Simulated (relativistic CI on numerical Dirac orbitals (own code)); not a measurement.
**Level scheme of U⁵⁺**

These numbers are calculated, not measured: Dirac-Coulomb-Breit CI, KLI orbitals optimised for each configuration, model QED, valence Slater integrals scaled by 0.9, configuration energies shifted to the measured levels that pair with them (semi-empirical) (own radial code, finite nucleus).

Configuration list (outside the closed core [Xe] 4f14 5d10): 5f6s²6p⁶, 6s²6p⁶6d, 6s²6p⁶7s, 6s²6p⁶7p, 5f6s²6p⁵6d, 5f³6s²6p⁴, 5f²6s²6p⁵, 6s²6p⁶5g, 5f6s²6p⁴6d², 5f6s²6p⁵6f, 6s²6p⁵6d², 6s²6p⁶7d, 6s²6p⁶8s, 6s²6p⁶6f, 5f6s²6p⁵7s, 5f6s6p⁶6d, 5f²6s²6p⁴6d, 6s²6p⁶8p, 5f6s²6p⁵6g, 6s²6p⁶7f, 5f6s²6p⁵7p, 5f³6p⁶, 6s²6p⁵7p², 5f6s²6p⁴6f², 6s²6p⁵6d7s, 6s²6p⁵6f7s, 6s²6p⁶6g, 6s6p⁶6d², 5f6p⁶6d², 5f6s²6p⁴7s². Levels of other configurations are missing.

The lowest level is 5f6s²6p⁶ ²F°5/2, with 96 % of that term; Hund's rules for 5f6s²6p⁶ give ²F° with J = 5/2, in agreement.

| No. | Configuration | Term | J | E (eV) | % | Lifetime (s) | jj configuration (%) |
| --- | --- | --- | --- | --- | --- | --- | --- |
| 1 | 5f6s²6p⁶ | ²F° | 5/2 | 0.0000 | 96 |  | 5f5/2 (96) |
| 2 | 5f6s²6p⁶ | ²F° | 7/2 | 0.8896 | 96 | 2.35e-01 | 5f7/2 (96) |
| 3 | 6s²6p⁶6d | ²D | 3/2 | 11.3340 | 96 | 3.22e-09 | 6d3/2 (96) |
| 4 | 6s²6p⁶6d | ²D | 5/2 | 12.4102 | 96 | 2.75e-09 | 6d5/2 (96) |

Energies count from the lowest computed level; ° marks odd parity; lifetimes are radiative, by E1, M1, E2 decay to levels of this space only. Filled j subshells are mostly left out of the jj labels. The list stops below the first level whose count of f electrons has no measured partner.

The mean weight of the leading LS term, summed over parents, in these 4 levels is 96 %, and that of the leading jj configuration (from the same eigenvectors) 96 %.

Configurations whose levels could be paired with our table of measured levels were shifted onto them, all but the ground configuration, by the median error of their levels; single terms can still be off by 1,000 to 2,000 cm⁻¹ or more, and rates follow the energies as ν³ (E1, M1) or ν⁵ (E2). The others borrow a shift and can be off by several thousand cm⁻¹ or more. Levels and lines within the n = 5 or 6 shells can be off by up to 10 % or somewhat more, and those that change n by about 2 %, since core polarisation is missing. 6 of the 6 excited levels that our extract of the measured tables holds in this range could be paired (the sources list more); they are missed by 421 cm⁻¹ on average and 633 at most, after the shifts were fitted to these levels, and levels without a partner can miss by more. Levels that differ in their count of f electrons can be misplaced by several ten thousand cm⁻¹, since the correlation energy of f electrons is missing or only estimated; rates across such gaps can be off by orders of magnitude.

LS names give the leading component of a level, which can be under half, so a name can repeat, a term be missing and a line seem to break the LS rules.

Time and hardware: the calculation behind this took 31 s on one thread of Arm Neoverse N1. The host was shared with other jobs, which can slow a run.
